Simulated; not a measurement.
Results at the PBE0-D4/def2-TZVP geometry: size of the dipole moment (B3LYP/def2-TZVPP) 3.53 D; size of the dipole moment (PBE/def2-TZVPP) 3.47 D; HOMO–LUMO gap (PBE0/def2-TZVPP) 5.27 eV.

Each molecule was computed in one conformer, which needn't be the lowest.

Task: Which molecule gave them?
A. `[NH2][Ti]([NH2])([Br])[Br]`
B. `C[O][Ti]([O]C)([O]C)[O]C`
C. `C#[C][Ti]([F])([F])[F]`
D. `CC[O][Ti]([OH])([O]CC)[O]CC`

Result: A. The others give `C#[C][Ti]([F])([F])[F]`: 1.80, 1.64, 5.68; `C[O][Ti]([O]C)([O]C)[O]C`: 0.00, 0.00, 6.93; `CC[O][Ti]([OH])([O]CC)[O]CC`: 1.09, 1.06, 6.98.

B3LYP here is the variant with VWN-RPA as its local correlation; programs differ in this.

Wall time of a run on species here: PBE0-D4/def2-TZVP vibrational analysis, 94 s. It ran on 4 threads of Arm Neoverse V2. Shared host; development build.
